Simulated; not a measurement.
Compare A (`CO[SiH](Cl)C#N`) with its isomer B (`N[Si]1(Cl)C=C1O`).

Calculated with an electronic-structure code (gas phase, PBE0-D4/def2-TZVP geometries, no zero-point term in ΔE). CCSD(T)/CBS is the MP2 limit (def2-TZVPP, def2-QZVPP) plus CCSD(T) − MP2 in def2-TZVPP, frozen cores. Functionals use def2-TZVPP. B3LYP here is the variant with VWN-RPA as its local correlation; programs differ in this. Each species was taken in one conformer, which may not be the lowest.

Which isomer does CCSD(T)/CBS put lower? Give the gap. (An estimate is asked.)

The program gave: A, by 34.3 kcal/mol.

Give E(B) − E(A) in kcal/mol with CCSD(T)/def2-TZVPP, CCSD/def2-TZVPP, B3LYP-D4, r2SCAN-D4, B3LYP, B2PLYP, ωB97M-V. (Best estimate.)

The calculation gave: CCSD(T)/def2-TZVPP 37.1, CCSD/def2-TZVPP 38.1, B3LYP-D4 34.2, r2SCAN-D4 27.8, B3LYP 34.6, B2PLYP 36.7, ωB97M-V 31.7. None reverses the order clearly.

Largest T1 diagnostic: 0.012.

In def2-TZVPP, CCSD(T) changes the Hartree–Fock value by −7.7 kcal/mol (the triples alone add −1.0 kcal/mol) and MP2 changes it by −8.5 kcal/mol.

Wall times of runs on species here (10 atoms): PBE0-D4/def2-TZVPP single point (2 runs), 3.9 to 4 s each; CCSD(T)/def2-TZVPP single point (2 runs), 3.3 to 3.8 min each. They ran on 4 threads of Arm Neoverse V1 or Arm Neoverse V2. The hosts were shared, so the times are rough. The program was a development build.
